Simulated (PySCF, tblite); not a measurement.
Isomers of C4H9F3Si2. Calculated harmonic vibrations of the isolated species, GFN2-xTB (tblite), most abundant isotopes, no scaling. Errors from tens to a few hundred cm⁻¹ against measured bands are possible. Modes of hydrogen on silicon can be 10 to 20 % off. One conformer each.

Electronic energies: PBE0/pcSseg-1 single points on the GFN2-xTB geometries (PySCF, gas phase).

```csv
SMILES,"electronic energy, lowest = 0 (kJ/mol)"
FC(F)(F)[C@@H]1CC[SiH2][SiH2]1,4.1
FC(F)(F)CC1[SiH2]C[SiH2]1,21.5
FC(F)(F)C1C[SiH2][SiH2]C1,0.0
C[SiH2]/C=C(/[SiH3])C(F)(F)F,96.1
C=C[SiH2]C[SiH2]C(F)(F)F,98.1
FC(F)=C(F)[C@@H]([SiH3])C[SiH3],225.5
C=C[Si@H](C[SiH3])C(F)(F)F,95.1
```

Problem. How do GFN2-xTB zero-point energies change the relative energies?

Solution. 
```json
{"SMILES": "FC(F)(F)C1C[SiH2][SiH2]C1", "ZPE (kJ/mol)": "312.6", "of it from modes above 1550 cm⁻¹": "142.2", "electronic (kJ/mol)": "0.0", "with ZPE, lowest = 0 (kJ/mol)": "0.0", "lowest mode (cm⁻¹)": "43", "rings": "1"}
{"SMILES": "FC(F)(F)[C@@H]1CC[SiH2][SiH2]1", "ZPE (kJ/mol)": "312.7", "of it from modes above 1550 cm⁻¹": "142.2", "electronic (kJ/mol)": "4.1", "with ZPE, lowest = 0 (kJ/mol)": "4.1", "lowest mode (cm⁻¹)": "52", "rings": "1"}
{"SMILES": "FC(F)(F)CC1[SiH2]C[SiH2]1", "ZPE (kJ/mol)": "307.5", "of it from modes above 1550 cm⁻¹": "143.6", "electronic (kJ/mol)": "21.5", "with ZPE, lowest = 0 (kJ/mol)": "16.4", "lowest mode (cm⁻¹)": "34", "rings": "1"}
{"SMILES": "C=C[Si@H](C[SiH3])C(F)(F)F", "ZPE (kJ/mol)": "298.1", "of it from modes above 1550 cm⁻¹": "154.9", "electronic (kJ/mol)": "95.1", "with ZPE, lowest = 0 (kJ/mol)": "80.5", "lowest mode (cm⁻¹)": "25", "rings": "0"}
{"SMILES": "C[SiH2]/C=C(/[SiH3])C(F)(F)F", "ZPE (kJ/mol)": "295.1", "of it from modes above 1550 cm⁻¹": "150.5", "electronic (kJ/mol)": "96.1", "with ZPE, lowest = 0 (kJ/mol)": "78.6", "lowest mode (cm⁻¹)": "38", "rings": "0"}
{"SMILES": "C=C[SiH2]C[SiH2]C(F)(F)F", "ZPE (kJ/mol)": "298.3", "of it from modes above 1550 cm⁻¹": "154.8", "electronic (kJ/mol)": "98.1", "with ZPE, lowest = 0 (kJ/mol)": "83.8", "lowest mode (cm⁻¹)": "23", "rings": "0"}
{"SMILES": "FC(F)=C(F)[C@@H]([SiH3])C[SiH3]", "ZPE (kJ/mol)": "291.4", "of it from modes above 1550 cm⁻¹": "145.5", "electronic (kJ/mol)": "225.5", "with ZPE, lowest = 0 (kJ/mol)": "204.2", "lowest mode (cm⁻¹)": "29", "rings": "0"}
```

The zero-point energies span 21.3 kJ/mol, from `FC(F)=C(F)[C@@H]([SiH3])C[SiH3]` to `FC(F)(F)[C@@H]1CC[SiH2][SiH2]1`. The lowest isomer stays, but the order above it changes.

Problem. And how do the electronic energies of GFN2-xTB itself compare?

Solution. `FC(F)(F)C1C[SiH2][SiH2]C1` 7.8; `FC(F)(F)[C@@H]1CC[SiH2][SiH2]1` 0.0; `FC(F)(F)CC1[SiH2]C[SiH2]1` 67.2; `C=C[Si@H](C[SiH3])C(F)(F)F` 141.8; `C[SiH2]/C=C(/[SiH3])C(F)(F)F` 77.8; `C=C[SiH2]C[SiH2]C(F)(F)F` 143.4; `FC(F)=C(F)[C@@H]([SiH3])C[SiH3]` 103.8 kJ/mol, lowest = 0. Against the energies above, taken from the same isomer `FC(F)(F)C1C[SiH2][SiH2]C1`, the largest difference is 129.5 kJ/mol.

Problem. What do entropy and thermal enthalpy add at 298.15 K and 1 bar (rigid rotor, harmonic oscillator, one conformer each)?

Solution. 
```json
{"SMILES": "FC(F)(F)C1C[SiH2][SiH2]C1", "point group": "Cs", "symmetry number": "1", "S (J/(mol K))": "419.3", "H − H(0) (kJ/mol)": "30.39", "ZPE + H − H(0) − TS (kJ/mol)": "218.0"}
{"SMILES": "FC(F)(F)[C@@H]1CC[SiH2][SiH2]1", "point group": "C1", "symmetry number": "1", "S (J/(mol K))": "425.3", "H − H(0) (kJ/mol)": "30.93", "ZPE + H − H(0) − TS (kJ/mol)": "216.8"}
{"SMILES": "FC(F)(F)CC1[SiH2]C[SiH2]1", "point group": "C1", "symmetry number": "1", "S (J/(mol K))": "439.0", "H − H(0) (kJ/mol)": "31.93", "ZPE + H − H(0) − TS (kJ/mol)": "208.6"}
{"SMILES": "C[SiH2]/C=C(/[SiH3])C(F)(F)F", "point group": "C1", "symmetry number": "1", "S (J/(mol K))": "468.7", "H − H(0) (kJ/mol)": "35.96", "ZPE + H − H(0) − TS (kJ/mol)": "191.3"}
{"SMILES": "FC(F)=C(F)[C@@H]([SiH3])C[SiH3]", "point group": "C1", "symmetry number": "1", "S (J/(mol K))": "474.8", "H − H(0) (kJ/mol)": "35.99", "ZPE + H − H(0) − TS (kJ/mol)": "185.8"}
```

Not tabulated: `C=C[Si@H](C[SiH3])C(F)(F)F` (lowest mode only 25 cm⁻¹); `C=C[SiH2]C[SiH2]C(F)(F)F` (lowest mode only 23 cm⁻¹).

Wall-clock times with 18 atoms in the input: PBE0/pcSseg-1 NMR shielding in PySCF (7 runs), 37 s to 2.7 min each. They ran on one thread of various Arm Neoverse and Intel Xeon processors. The hosts were shared with other jobs.
